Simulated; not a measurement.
Species: Mn6+. Configuration: [Ar] 3d1 (the NIST ground configuration). Method: scalar-relativistic Kohn-Sham, LDA (Slater exchange, Perdew-Wang correlation), spin-polarised, spherical densities, point nucleus; open shells are filled with parallel spins first; computed with a radial shooting solver on a logarithmic mesh with Libxc functionals.

Unscreened Slater integrals over Kohn-Sham orbitals (eV). They are taken over the spin-up orbitals.

F0(3d,3d): 28.957
F2(3d,3d): 14.208
F4(3d,3d): 9.0152
F0(3d,3p): 29.097
F2(3d,3p): 14.243
G1(3d,3p): 17.229
G3(3d,3p): 10.775
F0(3d,3s): 29.485
G2(3d,3s): 13.331
F0(3d,2p): 38.603
F2(3d,2p): 8.4244
G1(3d,2p): 6.5615
G3(3d,2p): 3.7335
F0(3p,3p): 29.510
F2(3p,3p): 14.913
F0(3p,3s): 29.873
G1(3p,3s): 19.864
F0(3p,2p): 39.790
F2(3p,2p): 8.3645
G0(3p,2p): 3.3286
G2(3p,2p): 3.4969
F0(3s,3s): 30.278
F0(3s,2p): 40.104
G1(3s,2p): 3.4903
F0(2p,2p): 100.50
F2(2p,2p): 47.257

Derived for the open shells (J is the average intra-shell exchange parameter used in DFT+U). 3d: Racah B = F2/49 - 5 F4/441 = 0.1877 eV, C = 35 F4/441 = 0.7155 eV, C/B = 3.81, F4/F2 = 0.635, J = (F2 + F4)/14 = 1.659 eV.

Timing: the run behind this took 0.09 s of wall time on one thread (processor not recorded).
